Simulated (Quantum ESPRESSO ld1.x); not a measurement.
Species: Es III. Configuration: [Rn] 5f11. Method: scalar-relativistic Kohn-Sham, LDA (Slater exchange, Perdew-Wang correlation), spin-polarised, spherical densities, point nucleus; open shells are filled with parallel spins first; computed with ld1.x of Quantum ESPRESSO 7.5.

Normalised radial functions P(r) = r R(r), r in bohr:

```
   r/bohr * 6p down, o 5f up, + 7s down (the largest magnitude, 1.01, reaches the edge; | marks zero, & curves that meet)
0.0005949                             &+
0.0008127                             &+
  0.00111                             &+
 0.001529                             &+
 0.002089                             &+
 0.002854                             &+
 0.003899                             o&
 0.005369                             o&
 0.007335                             o+*
  0.01002                             o+*
   0.0138                             &  *
  0.01885                            +o   *
  0.02576                           + o    *
  0.03547                           + o   *
  0.04845                            +|&
   0.0662                          *  |+ o
  0.09044                       *     |  + o
   0.1245                         *   | +      o
   0.1701                           + |  *         o
   0.2324                         +   |        *    o
   0.3201                             +  *   o
   0.4373                    * o      |    +
   0.5974        o         *          |  +
   0.8227  o                    +     |   *
    1.124     o               +       |                   *
    1.536             o               +                       *
    2.098                    o        |           +    *
    2.889                         o   |      *          +
    3.947                            o| *          +
    5.392                             &     +
    7.425                             &+
    10.14                             &
```

6p down: eigenvalue -38.812 eV, 4 radial nodes at r = 0.0539, 0.153, 0.348, 0.774 bohr, <r> = 1.63 bohr, 90 % of the charge inside 2.36 bohr. 5f up: eigenvalue -20.004 eV, 1 radial node at r = 0.377 bohr, <r> = 1.14 bohr, 90 % of the charge inside 1.83 bohr. 7s down (empty): eigenvalue -15.570 eV, 6 radial nodes at r = 0.0133, 0.0560, 0.144, 0.314, 0.656, 1.52 bohr, <r> = 3.22 bohr, 90 % of the charge inside 4.60 bohr.

Run time: the calculation behind this took 1 s (wall time) on one thread (processor not recorded).
